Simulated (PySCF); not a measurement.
## Bond energies at r²SCAN/def2-TZVPP beside a composite method

PySCF, lowest determinants of a PBE0 search. The composite is CCSD(T) extrapolated to the basis-set limit from two correlation-consistent sets, with core-valence (CV) and scalar-relativistic (SR) terms as its label shows; it has no spin–orbit coupling and nothing beyond (T).

```csv
species,state (unpaired electrons),De r²SCAN (eV),De composite (eV),composite,dissociates to
ZnSe,singlet (closed shell),1.39,1.20,CCSD(T)/CBS(TQ),Zn + Se
TeF,doublet (π ↑),3.59,3.58,CCSD(T)/CBS(TQ)+CV,Te + F
AtO,doublet (π ↑),2.47,2.22,CCSD(T)/CBS(TQ),At + O
ZnF,doublet (σ ↑),3.24,2.99,CCSD(T)/CBS(DT),Zn + F
CH,doublet (π ↑),3.52,3.65,CCSD(T)/CBS(TQ)+CV+SR,H + C
SbF,triplet (π ↑↑),4.21,4.12,CCSD(T)/CBS(DT),Sb + F
P2,singlet (closed shell),4.88,5.05,CCSD(T)/CBS(TQ)+CV+SR,P + P
SeO,triplet (π ↑↑),4.84,4.54,CCSD(T)/CBS(TQ)+CV,Se + O
```

Q: Does r²SCAN bind more or less than the composite, by how much on average, and where is the difference largest?

A: r²SCAN/def2-TZVPP binds more on average, method and basis taken together: the mean signed difference is +0.10 eV and the mean absolute one 0.17 eV; it is largest for SeO (+0.30 eV).

The molecules are drawn from runs that passed checks on state, spin purity and fit, so the hardest cases are missing and the errors look smaller than over all diatomics.

Correlated steps freeze the inner cores (1 to 13 orbitals); shallow outer-core shells are correlated. These are scalar-relativistic numbers at best; spin–orbit coupling would shift them, the dissociation energy most. Where the molecule has an RHF reference, its open-shell atoms are computed with UHF. The CCSD T1 diagnostic is raised in AtO, ZnSe, a sign that a single reference may not be enough there. States were picked by a PBE0 search and need not be the measured ground states.
